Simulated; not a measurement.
Cost and result up the ladder for SnHEt3 (C6H16Sn) (23 atoms). The state is a singlet with charge 0. Geometry: r2SCAN-D4/def2-SVP.

Cartesian coordinates in Å:
```
Sn 0.002 -0.244 -0.259
H 0.011 -1.425 -1.526
C 0.339 1.721 -1.134
C -0.709 2.113 -2.172
H 1.350 1.718 -1.575
H 0.364 2.446 -0.302
H -0.511 3.112 -2.599
H -0.737 1.402 -3.014
H -1.724 2.143 -1.741
C 1.591 -0.720 1.151
C 2.980 -0.739 0.518
H 1.351 -1.696 1.606
H 1.537 0.024 1.965
H 3.765 -0.983 1.256
H 3.052 -1.486 -0.289
H 3.245 0.238 0.079
C -1.933 -0.306 0.737
C -2.271 -1.673 1.325
H -2.694 0.008 0.003
H -1.919 0.471 1.522
H -3.257 -1.675 1.822
H -2.300 -2.457 0.549
H -1.531 -1.991 2.078
```

The program on 2 threads of AMD EPYC 7R13 on a shared host and a share (18 GiB) of an NVIDIA H100 80GB HBM3. Times are rough, and most runs start from the orbitals of an earlier one. PBE0-D4/def2-TZVP serves as the yardstick here, not as an exact answer. Differences are given only for rows in sets of like size (and for xTB, whose basis is part of the method), since another set adds its own error. Binding counts from free atoms at the same level (Sn triplet, H doublet, C triplet; other spins of the atoms weren't run), without zero-point energy or a counterpoise term.

In the def2 sets Sn takes a core potential; there is no spin–orbit coupling. HSE06 is defined as in plane-wave codes, on full-range PBE exchange. Correlated methods freeze 10 core orbitals; core or outer-core shells of Sn are correlated, in sets that lack core-valence functions. The rows differ in basis, and correlated rows in double-zeta sets carry the largest basis error.

Correlated methods converge slowly with the basis, most of all in double-zeta sets.

```
                          level  functions  wall time
               PBE0-D4/def2-SVP        190      2.9 s
                  MP2/def2-TZVP        332      4.2 s
               CCSD(T)/def2-SVP        190      4.3 s
                PBE-D4/def2-SVP        190      4.5 s
PBE0-D4/def2-TZVP (with forces)        332      4.8 s
              BLYP-D4/def2-TZVP        332      5.5 s
               PBE-D4/def2-TZVP        332        7 s
            r2SCAN-D4/def2-TZVP        332        8 s
             HSE06-D4/def2-TZVP        332      8.5 s
```

(1) Estimate what each level gives for the binding energy per atom (eV).

## Answers

(1) 
| level | binding energy per atom (eV) | difference from PBE0-D4/def2-TZVP (eV) |
| --- | --- | --- |
| PBE0-D4/def2-SVP | 3.87 | – |
| MP2/def2-TZVP | 3.72 | -0.13 |
| CCSD(T)/def2-SVP | 3.68 | – |
| PBE-D4/def2-SVP | 3.90 | – |
| PBE0-D4/def2-TZVP (with forces) | 3.85 | 0.00 |
| BLYP-D4/def2-TZVP | 3.81 | -0.04 |
| PBE-D4/def2-TZVP | 3.88 | 0.04 |
| r2SCAN-D4/def2-TZVP | 3.84 | -0.01 |
| HSE06-D4/def2-TZVP | 3.85 | 0.00 |
